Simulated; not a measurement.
Species: Np IV. Configuration: [Rn] 5f4.

All-electron calculation, scalar-relativistic Kohn-Sham, Slater X-alpha with alpha = 0.696, spin-polarised, spherical densities, finite nucleus; open shells are filled with parallel spins first (spin-orbit coupling, left out, can overturn this in heavy ions); Fermi nuclear charge, rms radius 5.7436 fm. Program: a radial shooting solver on a logarithmic mesh with Libxc functionals.

Energy parts (hartree):
part                   energy
total             -28743.2771
kinetic            33907.5707
electron-nucleus  -72785.0819
Hartree            10611.1257
exchange            -476.8915

Orbitals (lengths in bohr, moments of r in powers of bohr; <r^-3> diverges for s and p1/2; r(max) is where P^2 peaks; r(90%) holds 90 % of the orbital's charge):
| orbital | occ. | eigenvalue (hartree) | r(max) | <r^-3> | r(90%) | <r> |
|---|---|---|---|---|---|---|
| 1s down | 1 | -4373.331 | 0.007978 | - | 0.0249 | 0.01345 |
| 1s up | 1 | -4373.331 | 0.007978 | - | 0.0249 | 0.01345 |
| 2s up | 1 | -822.1801 | 0.04754 | - | 0.0882 | 0.05642 |
| 2s down | 1 | -822.1795 | 0.04754 | - | 0.0882 | 0.05642 |
| 2p up | 3 | -681.4985 | 0.04071 | 49730 | 0.0862 | 0.05269 |
| 2p down | 3 | -681.4980 | 0.04071 | 49730 | 0.0862 | 0.05269 |
| 3s up | 1 | -209.0405 | 0.1346 | - | 0.214 | 0.1456 |
| 3s down | 1 | -209.0255 | 0.1346 | - | 0.214 | 0.1456 |
| 3p up | 3 | -170.0661 | 0.1376 | 12110 | 0.224 | 0.1500 |
| 3p down | 3 | -170.0507 | 0.1376 | 12120 | 0.224 | 0.1500 |
| 3d up | 5 | -136.6382 | 0.1124 | 1335 | 0.211 | 0.1364 |
| 3d down | 5 | -136.6259 | 0.1124 | 1335 | 0.211 | 0.1364 |
| 4s up | 1 | -54.24297 | 0.2994 | - | 0.450 | 0.3148 |
| 4s down | 1 | -54.23167 | 0.2995 | - | 0.450 | 0.3148 |
| 4p up | 3 | -41.50252 | 0.3205 | 3207 | 0.490 | 0.3395 |
| 4p down | 3 | -41.49203 | 0.3205 | 3206 | 0.490 | 0.3394 |
| 4d up | 5 | -28.82873 | 0.3234 | 322.7 | 0.520 | 0.3519 |
| 4d down | 5 | -28.81719 | 0.3234 | 322.7 | 0.520 | 0.3519 |
| 4f up | 7 | -15.45734 | 0.2799 | 72.48 | 0.537 | 0.3471 |
| 4f down | 7 | -15.44104 | 0.2799 | 72.49 | 0.537 | 0.3470 |
| 5s up | 1 | -12.81222 | 0.6202 | - | 0.921 | 0.6528 |
| 5s down | 1 | -12.75587 | 0.6196 | - | 0.919 | 0.6516 |
| 5p up | 3 | -8.84039 | 0.6897 | 770.8 | 1.05 | 0.7356 |
| 5p down | 3 | -8.76761 | 0.6886 | 776.5 | 1.04 | 0.7338 |
| 5d up | 5 | -4.70439 | 0.7792 | 63.26 | 1.25 | 0.8620 |
| 5d down | 5 | -4.61437 | 0.7770 | 63.91 | 1.25 | 0.8595 |
| 6s up | 1 | -2.69346 | 1.313 | - | 2.02 | 1.426 |
| 6s down | 1 | -2.59607 | 1.316 | - | 2.04 | 1.435 |
| 6p up | 3 | -1.71965 | 1.564 | 130.5 | 2.49 | 1.737 |
| 6p down | 3 | -1.64135 | 1.574 | 125.3 | 2.53 | 1.759 |
| 5f up | 4 | -1.00822 | 1.017 | 6.509 | 2.13 | 1.335 |
| 5f down | 0 | -0.91292 | 1.015 | 6.389 | 2.20 | 1.363 |

The highest occupied level is 5f up at -27.435 eV. The spin density at the nucleus is -17.48 e/bohr^3 (1s 0.04, 2s -1.70, 3s -8.19, 4s 6.03, 5s -42.08, 6s 28.41). Summed over all electrons, <r^2> = 51.58 bohr^2, which gives a Langevin (diamagnetic) susceptibility term of -40.8 x 10^-6 cm^3/mol. For comparison, the ionisation energy in NIST's Atomic Spectra Database is 33.8 eV (semi-empirical). In exact Kohn-Sham theory the highest level is minus the ionisation energy, but local and semilocal functionals leave it too shallow, through self-interaction and a potential that decays too fast; potentials with the right tail come closer.

Timing: the run behind this took 0.41 s on one thread (processor not recorded).
